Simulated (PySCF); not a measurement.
Cartesian coordinates in Å; atom numbers follow the order of the lines, from 1:
```xyz
16

Hf    0.107   -0.029   -1.419
B     0.003   -1.515    0.847
C     1.246   -0.638    0.839
C     1.144    0.763    0.812
C    -0.100    1.411    0.688
C    -1.302    0.665    0.636
C    -1.297   -0.733    0.663
H     0.044   -2.719    0.855
H     2.260   -1.049    0.852
H     2.045    1.384    0.814
H    -0.142    2.499    0.618
H    -2.236    1.220    0.503
H    -2.264   -1.231    0.541
Cl    2.298   -0.010   -2.261
Cl   -0.926    1.808   -2.467
Cl   -0.913   -1.863   -2.453
```

Geometry: PBE0-D3(BJ)/def2-SVP; GIAO shifts from PySCF 2.14.0 with density-fitted response routines, gas phase, scalar relativity only through the core potential, averaged over equivalent atoms.

At B3LYP/pcSseg-1 (def2-TZVP on Hf) (244 basis functions, 55 s wall time on 1 thread of an Arm Neoverse V1, shared host):
```tsv
atoms	δ (ppm)
B2	35.7
C4/C6	145.9
C3/C7	144.4
C5	123.6
H10/H12	7.71
H9/H13	7.48
H11	7.01
H8	5.85
Cl14/Cl15/Cl16	454.6
```

Shifts are taken against calculated references (same method and geometry level): ¹¹B (σ = 97.83 ppm) against BF3·OEt2; ¹³C (σ = 179.24 ppm), ¹H (σ = 31.38 ppm) vs TMS; ³⁵Cl (σ = 930.46 ppm) vs HCl.

Q: What do these become at PBE0/pcSseg-1 (def2-TZVP on Hf)?

A: 
```
         atoms  δ at PBE0/pcSseg-1 (def2-TZVP on Hf)  change
            B2                                  34.7    -1.0
         C4/C6                                 145.2    -0.7
         C3/C7                                 143.9    -0.5
            C5                                 122.8    -0.8
       H10/H12                                  7.84   +0.13
        H9/H13                                  7.65   +0.17
           H11                                  7.15   +0.14
            H8                                  6.03   +0.18
Cl14/Cl15/Cl16                                 441.6   -13.0
```

Scale: BF3·OEt2 for ¹¹B (σ = 100.73 ppm); ¹³C (σ = 184.41 ppm), ¹H (σ = 31.27 ppm) vs TMS; HCl for ³⁵Cl (σ = 943.27 ppm) (reference shieldings calculated alike).

The largest change is at Cl14/Cl15/Cl16 (chlorine bonded to Hf). Cost: 244 basis functions, 76 s wall time on 1 thread of an Arm Neoverse V1, shared host. The order of the carbon signals is the same at both levels.

Hf is described by an effective core potential, so it has no shielding of its own here; spin–orbit effects on the atoms bonded to it, which can be large, are absent, and the values of these neighbours are rough. A carbon bonded to boron is broadened by the quadrupolar boron nucleus and is often missing from a measured spectrum. The averaged Cl atoms aren't alike in the static structure (σ from 450 to 506 ppm); the average presumes fast exchange among these sites.
